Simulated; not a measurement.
Mo2(O2CH)4 (C₄H₄Mo₂O₈). Total charge 0; triplet. Geometry PBE-D4/def2-SVP, that of the neutral singlet; atoms count from 1.

```csv
atom,x (Å),y (Å),z (Å)
Mo1,0.282,0.224,0.987
Mo2,-0.283,-0.224,-0.987
O3,0.452,2.264,0.552
C4,0.196,2.617,-0.650
H5,0.278,3.693,-0.917
O6,-0.152,1.786,-1.557
O7,-1.707,0.516,1.567
C8,-2.596,0.358,0.663
H9,-3.665,0.505,0.936
O10,-2.311,0.038,-0.542
O11,0.151,-1.785,1.557
C12,-0.194,-2.616,0.649
H13,-0.272,-3.694,0.916
O14,-0.453,-2.263,-0.552
O15,2.310,-0.038,0.542
C16,2.595,-0.358,-0.662
H17,3.664,-0.507,-0.935
O18,1.706,-0.516,-1.567
```

In the def2 sets Mo takes a core potential; there is no spin–orbit coupling. At PBE0-D4/def2-SVP a singlet of charge 0 lies 1.09 eV below the triplet at the same geometry.

(1) Estimate the Mulliken populations from the PBE0/def2-SVP orbitals of the program.

(2) Where does the spin sit?

(3) And the Mayer bond orders between bonded heavy atoms (over 0.3)?

## Answers

(1) 
```csv
atom,charge (e),spin (α − β),d electrons
Mo1,0.62,0.94,4.54
Mo2,0.62,0.94,4.54
O3,-0.40,-0.01,–
C4,0.42,0.06,–
H5,0.07,-0.01,–
O6,-0.40,-0.01,–
O7,-0.40,-0.01,–
C8,0.42,0.06,–
H9,0.07,-0.01,–
O10,-0.40,-0.01,–
O11,-0.40,-0.01,–
C12,0.42,0.06,–
H13,0.07,-0.01,–
O14,-0.40,-0.01,–
O15,-0.40,-0.01,–
C16,0.42,0.06,–
H17,0.07,-0.01,–
O18,-0.40,-0.01,–
```
Mulliken values and Mayer orders depend strongly on the basis.

(2) Summed by element: Mo 1.88, O -0.09, C 0.24, H -0.02, of 2 unpaired in all. Largest on single atoms: Mo2 0.94, Mo1 0.94, C16 0.06.

(3) Mo1–Mo2 2.95 (2.10 Å); Mo1–O3 0.55 (2.09 Å); Mo1–O7 0.55 (2.09 Å); Mo1–O11 0.55 (2.09 Å); Mo1–O15 0.55 (2.09 Å); Mo2–O6 0.55 (2.09 Å); Mo2–O10 0.55 (2.09 Å); Mo2–O14 0.55 (2.09 Å); Mo2–O18 0.55 (2.09 Å); O3–C4 1.45 (1.28 Å); C4–O6 1.45 (1.28 Å); O7–C8 1.45 (1.28 Å); C8–O10 1.45 (1.28 Å); O11–C12 1.45 (1.28 Å); C12–O14 1.45 (1.28 Å); O15–C16 1.45 (1.28 Å); C16–O18 1.45 (1.28 Å).
